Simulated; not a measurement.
Harmonic frequencies (cm⁻¹) at PBE0-D4/def2-TZVP from the program: 63, 87, 97, 115, 160, 266, 270, 388, 457, 631, 718, 1123, 1177, 1206, 1479, 1493, 1499, 2704, 3016, 3086, 3092.

Each molecule was computed in one conformer, which needn't be the lowest.

(1) Which molecule is it?
A. `C[NH][GaH2]`
B. `C[O][Ga]([F])[F]`
C. `C[O][Ga]([SH])[Cl]`
D. `[CH3][Ga]([NH2])[SH]`

## Answers

(1) C.

Wall-clock times of runs on species here: PBE0-D4/def2-TZVP vibrational analysis (4 runs), 50 s to 5.2 min each. They ran on 2 to 4 threads of various AMD EPYC and Arm Neoverse processors (where recorded), plus one NVIDIA H100 GPU for one of the runs. Some shared hosts and GPUs; development build.
